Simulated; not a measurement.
Consider the silylene formation by 1,1-elimination: `C=C(C)[SiH2]F` → `C=C(C)F` + `[SiH2]`.

Isolated molecules relaxed with PBE0-D4/def2-TZVP; ΔE leaves out vibrations. CCSD(T)/CBS is the MP2 limit (def2-TZVPP, def2-QZVPP) plus CCSD(T) − MP2 in def2-TZVPP, frozen cores. This one scheme is used for every species. Functionals use def2-TZVPP. B3LYP here is the variant with VWN-RPA as its local correlation; programs differ in this. One conformer a species, not always the lowest.

(1) Is it downhill or uphill in electronic energy at CCSD(T)/CBS, and by how much? (An estimate is asked.)

(2) What do these levels give: PBE-D4, r2SCAN-D4, B3LYP-D4, ωB97M-V, B3LYP, MP2/def2-TZVPP, CCSD(T)/def2-TZVPP, HF/def2-QZVPP, MP2/def2-QZVPP, SCS-MP2/def2-QZVPP, HF/CBS(def2), MP2/CBS(def2)? (An estimate is asked.)

Largest T1 diagnostic among the species: 0.014.

Results:

(1) The program gave: Uphill: ΔE = +428.9 kJ/mol.

(2) The calculation gave: PBE-D4 407.3, r2SCAN-D4 434.0, B3LYP-D4 413.0, ωB97M-V 413.2, B3LYP 397.8, MP2/def2-TZVPP 447.7, CCSD(T)/def2-TZVPP 417.4, HF/def2-QZVPP 409.4, MP2/def2-QZVPP 455.3, SCS-MP2/def2-QZVPP 440.7, HF/CBS(def2) 409.8, MP2/CBS(def2) 459.2 kJ/mol.

In def2-TZVPP, CCSD(T) changes the Hartree–Fock value by +10.8 kJ/mol (the triples alone add +3.3 kJ/mol) and MP2 changes it by +41.1 kJ/mol. The D4 term adds +15.1 kJ/mol with B3LYP and +8.2 kJ/mol with PBE0; it sums over pairs of atoms, weighted by their polarisabilities, and B3LYP, whose exchange is more repulsive, gets the larger term. From PBE to PBE0 (25 % exact exchange), in def2-TZVPP and without D4, ΔE moves by +15.6 kJ/mol.

Wall-clock times of runs on species here (3 to 12 atoms): PBE-D4/def2-TZVPP single point (3 runs), 0.3 to 2.1 s each on 2 to 4 threads; CCSD(T)/def2-QZVPP single point, 2.1 s on 2 threads; PBE0-D4/def2-TZVP relaxation (3 runs), 1.3 to 22 s each on 2 to 4 threads; CCSD(T)/def2-TZVPP single point (3 runs), 0.35 s to 2.1 min each on 2 to 4 threads. They ran on Arm Neoverse V1 or Arm Neoverse V2 (where recorded). Some hosts were shared with other jobs. The program was a development build.
